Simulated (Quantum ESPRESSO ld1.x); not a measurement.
The numbers below are computed, except where a source is named.
Coherent X-ray form factor from a spherical all-electron density. Level of theory: scalar-relativistic Kohn-Sham, LDA (Slater exchange, VWN5 correlation), spin-polarised, spherical densities, point nucleus (ld1.x of Quantum ESPRESSO 7.5).

sin(theta)/lambda (1/angstrom)  f0 (electrons)
0.05                                    58.914
0.1                                     58.655
0.15                                    58.229
0.2                                     57.639
0.25                                    56.894
0.3                                     56.003
0.4                                     53.826
0.5                                     51.212
0.6                                     48.274
0.8                                     41.905
1                                       35.587
1.25                                    28.689
1.5                                     23.395
2                                       17.152

The species is in the configuration that NIST lists as its ground one. Which atom or ion scatters so?

Answer. The protactinium ion Pa32+, [Kr] 4d10 4f13. Extrapolating in s^2 from the first two rows gives f0(0) = 59.0, near the electron count 59; among species with that count, the fall with angle is slower the higher Z, and the table is that of Z = 91; from so few rows the species is fixed only to a neighbour or two.

Time and hardware: the calculation behind this needed 0.77 s of wall time on one thread (processor not recorded).
